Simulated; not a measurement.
Values are calculated unless marked as measured or tabulated.
The fermium ion Fm3+, 97 electrons, occupied as [Rn] 5f11 (the NIST ground configuration).

Level of theory: Dirac Kohn-Sham, LDA (Slater exchange, Perdew-Wang correlation), spin-unpolarised, spherical densities, finite nucleus; open shells are shared between the two j in proportion to 2j + 1; Fermi nuclear charge, rms radius 5.89 fm (estimated from 0.836 A^(1/3) + 0.57 fm) (a radial shooting solver on a logarithmic mesh with Libxc functionals).

Energy parts (eV):
part                       energy
total                  -948658.63
kinetic                1220425.88
electron-nucleus      -2501217.22
Hartree                 346905.54
exchange-correlation    -14772.83

Orbitals (lengths in bohr, moments of r in powers of bohr; r(max) is where P^2 peaks; r(90%) holds 90 % of the orbital's charge):
orbital     occ.  eigenvalue (eV)  r(90%)    r(max)       <r^4>
1s1/2          2        -142066.3  0.0225  0.006928   1.245e-07
2s1/2          2        -27438.95  0.0789   0.04257  0.00001612
2p1/2          2        -26587.23  0.0677   0.02952   8.915e-06
2p3/2          4        -20747.22  0.0828   0.03956  0.00001969
3s1/2          2        -7127.076   0.192    0.1208   0.0005725
3p1/2          2        -6726.576   0.184    0.1111   0.0004755
3p3/2          4        -5352.005   0.212    0.1308   0.0008444
3d3/2          4        -4717.318   0.188   0.09982   0.0005223
3d5/2          6        -4452.959   0.196    0.1049   0.0006116
4s1/2          2        -1920.873   0.400    0.2677     0.01116
4p1/2          2        -1733.657   0.401    0.2627     0.01108
4p3/2          4        -1360.253   0.454    0.3000     0.01844
4d3/2          4        -1063.273   0.456    0.2865     0.01840
4d5/2          6        -996.9560   0.472    0.2968     0.02103
4f5/2          6        -605.2058   0.464    0.2473     0.01955
4f7/2          8        -586.7800   0.472    0.2518     0.02083
5s1/2          2        -464.6288   0.800    0.5440      0.1809
5p1/2          2        -386.8747   0.829    0.5545      0.2081
5p3/2          4        -289.4560   0.945    0.6290      0.3519
5d3/2          4        -175.3082    1.05    0.6654      0.5398
5d5/2          6        -160.8754    1.10    0.6887      0.6293
6s1/2          2         -89.1153    1.76     1.137       4.251
6p1/2          2         -65.5293    1.97     1.227       6.583
6p3/2          4         -49.7567    2.34     1.437       12.85
5f5/2    4.71429         -35.9762    1.66    0.8134       3.538
5f7/2    6.28571         -33.8831    1.72    0.8304       4.067

The highest occupied level is 5f7/2 at -33.883 eV. For comparison, the ionisation energy in NIST's Atomic Spectra Database is 39.3 eV (semi-empirical). In exact Kohn-Sham theory the highest level is minus the ionisation energy, but local and semilocal functionals leave it too shallow, through self-interaction and a potential that decays too fast; potentials with the right tail come closer. Summed over all electrons, <r^2> = 48.19 bohr^2, which gives a Langevin (diamagnetic) susceptibility term of -38.2 x 10^-6 cm^3/mol. The electron density at the nucleus is 1.212e+07 e/bohr^3. The density falls to 0.001 e/bohr^3 at r = 3.32 bohr.

Beside tabulated values, note that spin-unpolarised runs miss the spin-polarisation part of the exchange energy of open shells.

The run behind this took 0.25 s of wall time on one thread (processor not recorded).
